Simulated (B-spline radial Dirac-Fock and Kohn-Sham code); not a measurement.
Energy-loss ionisation edge M1 (3s) of Nb

System: atomic niobium in the configuration [Kr] 4d4 5s1. These are calculated numbers from a radial atomic solver; the model is the first Born approximation with generalised oscillator strengths from a Dirac-Hartree-Slater potential (longitudinal and transverse terms; continuum final states only, so no white lines or fine structure). The edge is taken at 466.6 eV (tabulated value).

Edge shape dσ/dE in barn per eV:

| E − edge (eV) | 80 kV, 50 mrad | 80 kV, 100 mrad | 120 kV, 5 mrad |
| --- | --- | --- | --- |
| 1 | 15.6 | 17.2 | 4.27 |
| 3 | 15.5 | 17.2 | 4.25 |
| 6 | 15.4 | 16.9 | 4.18 |
| 10 | 15.1 | 16.7 | 4.04 |
| 15 | 14.8 | 16.4 | 3.88 |
| 20 | 14.6 | 16.4 | 3.73 |
| 30 | 14.4 | 16.5 | 3.50 |
| 40 | 14.1 | 16.6 | 3.32 |
| 50 | 13.9 | 16.5 | 3.15 |
| 65 | 13.3 | 16.1 | 2.91 |
| 80 | 12.6 | 15.6 | 2.67 |
| 100 | 11.6 | 14.8 | 2.38 |
| 125 | 10.6 | 13.7 | 2.08 |
| 150 | 9.59 | 12.8 | 1.82 |
| 200 | 7.85 | 10.9 | 1.41 |
| 250 | 6.45 | 9.29 | 1.10 |
| 300 | 5.33 | 7.93 | 0.864 |

For the first setting the maximum lies 1 eV above the edge. The intensity 300 eV above the edge is 34 % of the maximum.
